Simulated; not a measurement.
Reaction (ligand exchange at the Si–C bond): `COC[SiH2]O` + `FBS` → `O[SiH2]SBF` + `COC`

Computed with an electronic-structure code on PBE0-D4/def2-TZVP structures; ΔE is electronic, products minus reactants. CCSD(T)/CBS adds triple-zeta CCSD(T) − MP2 to the extrapolated MP2 energy (def2 sets, frozen cores). This one scheme is used for every species. DFT in def2-TZVPP. B3LYP here is the variant with VWN-RPA as its local correlation; programs differ in this. Each species was taken in one conformer, which may not be the lowest.

```tsv
level	ΔE (kJ/mol)	difference from CCSD(T)/CBS
PBE-D4	-80.0	1.7
r2SCAN-D4	-82.3	-0.6
ωB97M-V	-79.1	2.6
PBE	-81.3	0.4
r2SCAN	-82.8	-1.1
PBE0	-84.0	-2.3
B3LYP	-81.1	0.6
HF/def2-QZVPP	-88.6	-6.9
MP2/def2-QZVPP	-87.2	-5.5
CCSD/CBS(def2)	-81.8	-0.1
CCSD(T)/CBS	-81.7	0
```

Largest T1 diagnostic among the species: 0.014.

CCSD(T)/CBS has its own doubt, a few kJ/mol and more with outer-core shells, so smaller differences from it don't rank the levels.

Wall times of runs on species here (5 to 13 atoms): PBE-D4/def2-TZVPP single point (4 runs), 0.7 to 2.5 s each on 2 to 4 threads; CCSD(T)/def2-QZVPP single point, 3.1 min on 2 threads. They ran on various Arm Neoverse and Intel Xeon processors (where recorded). Some hosts were shared, and the program was a development build.
